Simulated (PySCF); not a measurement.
Screening by computed properties: pick the candidate that meets the target.

All species are isolated and taken at one optimised geometry, non-relativistic unless stated; the electronic structure was computed with PySCF and density fitting.

Dipoles, sizes and rotational constants follow the conformer. The torsions of the flexible species, by atom-mapped SMILES:
- `[CH:1]#[C:2][Si@:3]1([CH3:4])[CH2:5][C@@H:6]([CH2:7][O:8][CH3:9])[CH2:10]1`: C5–C6–C7–O8 55°, C6–C7–O8–C9 180°
- `[CH3:1][NH:2][CH2:3][c:4]1[cH:5][cH:6][cH:7][cH:8][cH:9]1`: C1–N2–C3–C4 176°, N2–C3–C4–C5 64°
- `[CH2:1]=[CH:2][CH2:3][C:4](=[O:5])/[CH:6]=[CH:7]/[SiH:8]([CH3:9])[CH3:10]`: C1–C2–C3–C4 -110°, C2–C3–C4–O5 -107°, C3–C4–C6–C7 -179°, C6–C7–Si8–C9 131°
- `[CH3:1]/[CH:2]=[CH:3]\[CH:4]=[CH:5]\[C:6]#[C:7][CH2:8][NH2:9]`: C2–C3–C4–C5 180°, H–N9–C8–C7 -59°, H–N9–C8–C7 59°

The conformers of `C=N[C@@]12C=C[C@@H](CC1)C2` aren't listed.

Question: Wanted: HOMO energy between -7 eV and -6.7 eV (PBE0/pcSseg-1) and HOMO–LUMO gap above 5 eV (PBE0/pcSseg-1), at GFN2-xTB geometries. Which candidate meets both?
A. `C#C[Si@]1(C)C[C@@H](COC)C1`
B. `CNCc1ccccc1`
C. `C=CCC(=O)/C=C/[SiH](C)C`
D. `C=N[C@@]12C=C[C@@H](CC1)C2`
E. `C/C=C\C=C\C#CCN`

Answer: D. Computed values:
| species | HOMO energy | HOMO–LUMO gap |
| --- | --- | --- |
| C#C[Si@]1(C)C[C@@H](COC)C1 | -7.34 eV | 7.55 eV |
| C=CCC(=O)/C=C/[SiH](C)C | -7.07 eV | 5.21 eV |
| C=N[C@@]12C=C[C@@H](CC1)C2 | -6.95 eV | 6.68 eV |
| CNCc1ccccc1 | -6.43 eV | 6.26 eV |
| C/C=C\C=C\C#CCN | -6.07 eV | 4.75 eV |

Timing: 5 timed runs behind this (PBE0/pcSseg-1 NMR shielding; inputs of 20 to 24 atoms) took 38 s to 3.4 min of wall time each (median 40 s), on one thread of various Arm Neoverse and Intel Xeon processors (where recorded). Some hosts were shared with other jobs, which can slow a run.
